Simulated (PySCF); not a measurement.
Fill in the blanks.

Species: C4H9NO2.
SMILES: `CNC(=O)COC`

Conformer (atom-mapped SMILES and torsion angles): `[CH3:1][NH:2][C:3](=[O:4])[CH2:5][O:6][CH3:7]`: C1–N2–C3–O4 0°, N2–C3–C5–O6 -18°, C3–C5–O6–C7 -82°.

```csv
property,level,value
point group,PBE0-D3(BJ)/def2-SVP,C1
"rotational constants A, B, C",PBE0-D3(BJ)/def2-SVP,"4.288, 1.798, 1.434 GHz"
dipole moment,PBE0/def2-SVPD,?
HOMO energy,PBE0/def2-SVPD,-7.17 eV
LUMO energy,PBE0/def2-SVPD,0.42 eV
lowest singlet excitation,TDDFT PBE0/def2-SVPD,?
strongest line among the 6 lowest singlet transitions,TDDFT PBE0/def2-SVPD,"S4 at 7.18 eV (173 nm, f = 0.158)"
static isotropic polarisability,PBE0/def2-SVPD,66.6 au
electronic spatial extent ⟨r²⟩ about the centre of nuclear charge,PBE0/def2-SVPD,?
```

Electronic properties: PySCF, gas phase, density fitting.

(1) The electronic spatial extent ⟨r²⟩ about the centre of nuclear charge?

(2) The lowest singlet excitation?

(3) Give the dipole moment.

Results:

(1) 882 bohr².

(2) 5.69 eV (218 nm, f = 0.001).

(3) 3.29 D.

No computed singlet falls in the visible range (750 to 380 nm, 1.65 to 3.26 eV); S1 lies 2.43 eV above its blue end. With B = h/(8π²I), that is 505.379 GHz u Å² over I, the principal moments of inertia are 117.9, 281.1 and 352.4 u Å² (most abundant isotopes); the inertial defect Ic − Ia − Ib is -46.6 u Å² (zero for a rigid planar frame, negative otherwise). The polarisability is 9.87 Å³ as a volume (1 au = 0.148185 Å³), or 1.19 au for each of the 56 electrons. The rotational constants make it an asymmetric top with κ = (2B − A − C)/(A − C) = -0.75, nearer the prolate limit (−1).

For the geometry optimisation (PBE0-D3(BJ)/def2-SVP), the run took 56 s wall on an x86-64 server with one thread, on a shared host.

One conformer stands for the species.
